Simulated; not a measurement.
Reactions of CH2ClNO, SMILES `N=C(O)Cl`.

Computed with an electronic-structure code on PBE0-D4/def2-TZVP structures; ΔE is electronic, products minus reactants. CBS: MP2 limit from def2 TZ/QZ plus the TZ coupled-cluster correction, frozen cores. This one scheme is used for every species, atoms too. Functionals use def2-TZVPP. Open shells (•) are unrestricted, without spin–orbit coupling. Spin–orbit coupling would lower the free atoms: a little for C, Cl, O. For Se outer-core shells are correlated without core-valence functions, so the limit isn't a true one: a few kJ/mol of doubt a bond, and 10 to 20 or more in all where bonds break to atoms. Scalar relativity is left out up to krypton. Each species was taken in one conformer, which may not be the lowest.

| reaction | PBE-D4 (kJ/mol) | CCSD(T)/CBS(def2) (kJ/mol) |
| --- | --- | --- |
| `N=C(O)Cl` + CH₃OH → `COC(=N)O` + HCl | -32 | -39 |
| `N=C(O)Cl` + H–F → `N=C(O)F` + HCl | -7 | -4 |
| `N=C(O)Cl` + H–F → `N=C(F)Cl` + H₂O | 32 | 36 |
| `N=C(O)Cl` → C• + Cl• + 2 H• + N• + O• | 2376 | 2244 |
| `N=C(O)Cl` + H₂Se → `N=C(Cl)[SeH]` + H₂O | 22 | 14 |

Largest T1 diagnostic: 0.013, for `N=C(O)F`.

Wall times of runs on species here (2 to 10 atoms): PBE0-D4/def2-TZVPP single point (10 runs), 0.15 to 4 s each; PBE0-D4/def2-TZVP vibrational analysis (10 runs), 0.8 s to 2.1 min each. They ran on 2 to 4 threads of various AMD EPYC and Arm Neoverse processors (where recorded). Some hosts were shared, so the times are rough. The program was a development build.
